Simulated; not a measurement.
Values are calculated unless marked as measured or tabulated.
Polarisability of the radon ion Rn8+, [Xe] 4f14 5d10, at imaginary frequency. Code: a radial shooting solver on a logarithmic mesh with Libxc functionals. Model: scalar-relativistic Kohn-Sham, PBE, spin-polarised, spherical densities, finite nucleus; Fermi nuclear charge, rms radius 5.6915 fm. Response by self-consistent Sternheimer equations with the Hartree and adiabatic LDA kernel, the relativistic mass of each level held fixed and spin-orbit coupling left out.

w (hartree),alpha1(iw) (bohr^3),alpha2(iw) (bohr^5)
0.00266,1.516,2.333
0.0143,1.516,2.333
0.0360,1.516,2.332
0.0697,1.515,2.330
0.118,1.514,2.325
0.186,1.510,2.312
0.280,1.503,2.287
0.413,1.488,2.238
0.605,1.457,2.146
0.892,1.394,1.988
1.35,1.269,1.745
2.12,1.039,1.414
3.59,0.6858,0.9888
6.94,0.3125,0.4909
17.5,0.08403,0.1171

Static values: alpha1 = 1.516 bohr^3 (0.2247 angstrom^3; uncoupled 2.325), alpha2 = 2.333 bohr^5, alpha3 = 4.725 bohr^7. C6 = 5.711, C8 = 41.16, triple-dipole C9 = 6.239 atomic units. One-pole (London) frequency 4 C6 / (3 alpha1^2) = 3.313 hartree, against 5.389 for minus the highest occupied eigenvalue.

The calculation behind this took 2.9 s on one thread (processor not recorded).
